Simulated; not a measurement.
All-electron atom: Am in [Rn] 5f7 7s1 7d1 (not the ground configuration).

All-electron calculation, Dirac Kohn-Sham, BLYP, spin-unpolarised, spherical densities, finite nucleus; open shells fill j = l - 1/2 first; Fermi nuclear charge, rms radius 5.9048 fm. Program: a radial shooting solver on a logarithmic mesh with Libxc functionals.

Energy parts (hartree):
total: -30497.3319
kinetic: 37962.8020
electron-nucleus: -79268.9328
Hartree: 11318.2373
exchange-correlation: -509.4383

Orbitals (lengths in bohr, moments of r in powers of bohr; r(max) is where P^2 peaks; r(90%) holds 90 % of the orbital's charge):
1s1/2: occ. 2; eigenvalue (hartree) -4596.973; r(max) 0.007664; r(90%) 0.0242; small-component weight 1.37e-01
2s1/2: occ. 2; eigenvalue (hartree) -869.2496; r(max) 0.04622; r(90%) 0.0853; small-component weight 3.26e-02
2p1/2: occ. 2; eigenvalue (hartree) -840.2326; r(max) 0.03265; r(90%) 0.0737; small-component weight 3.28e-02
2p3/2: occ. 4; eigenvalue (hartree) -675.0377; r(max) 0.04198; r(90%) 0.0878; small-component weight 2.73e-02
3s1/2: occ. 2; eigenvalue (hartree) -221.7241; r(max) 0.1307; r(90%) 0.207; small-component weight 1.12e-02
3p1/2: occ. 2; eigenvalue (hartree) -208.2545; r(max) 0.1206; r(90%) 0.199; small-component weight 1.12e-02
3p3/2: occ. 4; eigenvalue (hartree) -169.8732; r(max) 0.1391; r(90%) 0.226; small-component weight 9.60e-03
3d3/2: occ. 4; eigenvalue (hartree) -148.3643; r(max) 0.1067; r(90%) 0.201; small-component weight 9.50e-03
3d5/2: occ. 6; eigenvalue (hartree) -140.7172; r(max) 0.1115; r(90%) 0.209; small-component weight 9.10e-03
4s1/2: occ. 2; eigenvalue (hartree) -57.57241; r(max) 0.2903; r(90%) 0.435; small-component weight 4.13e-03
4p1/2: occ. 2; eigenvalue (hartree) -51.39312; r(max) 0.2858; r(90%) 0.437; small-component weight 4.03e-03
4p3/2: occ. 4; eigenvalue (hartree) -41.22421; r(max) 0.3212; r(90%) 0.489; small-component weight 3.41e-03
4d3/2: occ. 4; eigenvalue (hartree) -31.34799; r(max) 0.3084; r(90%) 0.495; small-component weight 3.20e-03
4d5/2: occ. 6; eigenvalue (hartree) -29.49735; r(max) 0.3185; r(90%) 0.510; small-component weight 3.05e-03
4f5/2: occ. 6; eigenvalue (hartree) -16.49592; r(max) 0.2687; r(90%) 0.512; small-component weight 2.71e-03
4f7/2: occ. 8; eigenvalue (hartree) -16.00040; r(max) 0.2731; r(90%) 0.519; small-component weight 2.65e-03
5s1/2: occ. 2; eigenvalue (hartree) -12.99483; r(max) 0.5980; r(90%) 0.885; small-component weight 1.37e-03
5p1/2: occ. 2; eigenvalue (hartree) -10.52762; r(max) 0.6129; r(90%) 0.924; small-component weight 1.27e-03
5p3/2: occ. 4; eigenvalue (hartree) -8.02582; r(max) 0.6854; r(90%) 1.04; small-component weight 1.05e-03
5d3/2: occ. 4; eigenvalue (hartree) -4.39771; r(max) 0.7346; r(90%) 1.18; small-component weight 8.48e-04
5d5/2: occ. 6; eigenvalue (hartree) -4.02568; r(max) 0.7581; r(90%) 1.22; small-component weight 7.99e-04
6s1/2: occ. 2; eigenvalue (hartree) -1.97615; r(max) 1.269; r(90%) 1.98; small-component weight 3.27e-04
6p1/2: occ. 2; eigenvalue (hartree) -1.26298; r(max) 1.383; r(90%) 2.26; small-component weight 2.58e-04
6p3/2: occ. 4; eigenvalue (hartree) -0.87564; r(max) 1.592; r(90%) 2.66; small-component weight 1.87e-04
7s1/2: occ. 1; eigenvalue (hartree) -0.24190; r(max) 3.273; r(90%) 5.44; small-component weight 4.23e-05
5f5/2: occ. 6; eigenvalue (hartree) -0.23178; r(max) 0.9512; r(90%) 2.21; small-component weight 3.63e-04
5f7/2: occ. 1; eigenvalue (hartree) -0.18980; r(max) 0.9717; r(90%) 2.33; small-component weight 3.41e-04
7d3/2: occ. 1; eigenvalue (hartree) -0.02155; r(max) 10.68; r(90%) 17.6; small-component weight 3.63e-06

The highest occupied level is 7d3/2 at -0.586 eV. The density falls to 0.001 e/bohr^3 at r = 4.56 bohr. The electron density at the nucleus is 7.885e+06 e/bohr^3.

Empty levels of this run are not shown, since the potential may be unsettled where no density lies.

The run behind this took 0.56 s of wall time on one thread (processor not recorded).
